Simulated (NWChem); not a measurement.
|  | SMILES | formula | geometry optimised at |
|---|---|---|---|
| A | [OH][Ca](<-[OH2])(<-[OH2])[Cl] | CaH5O3Cl | PBE0/def2-SVP |
| B | FC1=CO[Si@@H]1N | C2H4FNOSi | PBE0/def2-SVP |
| C | [F][Be][O]C | CH3BeFO | PBE-D3(BJ)/def2-SVP |
| D | O=C1O[SiH](O)O1 | CH2O4Si | PBE0/def2-SVP |

### Question
Rank by lowest singlet excitation energy, lowest first, as NWChem gives it at B3LYP/6-31+G*, full TDDFT. Flexible species stand in one conformer each, which need not be the lowest.

### Answer
B (4.85 eV), A (5.45 eV), C (6.61 eV), D (6.88 eV)
